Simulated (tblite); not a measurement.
Problem. Give a GFN2-xTB geometry of `CS[Si@@H](N)C[SiH2][SiH2]C#N`.

Solution. 
Z-matrix in Å and degrees, rows numbered from 1:
```
C 
S   1  1.8205
Si  2  2.1650  1  100.03
N   3  1.7211  2  112.81  1   175.45
C   3  1.8949  2  111.64  1   -64.30
Si  5  1.9017  3  113.77  2   175.09
Si  6  2.3130  5  112.16  3    60.16
C   7  1.8687  6  108.35  5    34.28
N   8  1.1469  7  176.61  6    -8.61
H   1  1.0856  2  109.64  3   -53.39
H   1  1.0856  2  109.82  3    68.28
H   1  1.0847  2  106.82  3  -172.65
H   3  1.4634  2  106.13  1    58.84
H   4  1.0092  3  117.55  2    72.07
H   4  1.0076  3  117.23  2   -59.89
H   5  1.0900  3  109.54  2    52.99
H   5  1.0911  3  109.10  2   -62.79
H   6  1.4739  5  107.48  3  -176.72
H   6  1.4710  5  108.28  3   -62.60
H   7  1.4650  6  118.26  5   -83.37
H   7  1.4717  6  114.51  5   147.95
```

Si6 (SiH2 silicon) is tetrahedral (angles from 106.0° to 112.2°). Si3 (SiH silicon) is tetrahedral (angles from 106.1° to 112.8°). Of the pairs four or more bonds apart, C8···H14 is among the closest relative to their van der Waals radii: 2.57 Å, 89 % of the sum of Bondi's values. N4 (silicon-bound nitrogen) is pyramidal (angles 117.6°, 117.2° and 108.4°, sum 343.2°, 0.28 Å off the plane of its three neighbours).

Computed geometry: GFN2-xTB, gas phase.

Point group: C1 (no symmetry element, even within 0.4 Å). Its GFN2-xTB frequencies are all real (lowest 21 cm⁻¹). The numbers are those of one conformer (C1–S2–Si3–N4 175°, S2–Si3–N4–H 72° and -60°, S2–Si3–C5–Si6 175°, Si3–C5–Si6–Si7 60°, C5–Si6–Si7–C8 34°).

Wall time of the runs with 21 atoms in the input: GFN2-xTB harmonic vibrations run, 1.6 s; GFN2-xTB geometry optimisation, 1.6 s. They ran on one thread of Arm Neoverse V1. Each time covers all that its run computed. The hosts were shared with other jobs, which can slow a run.
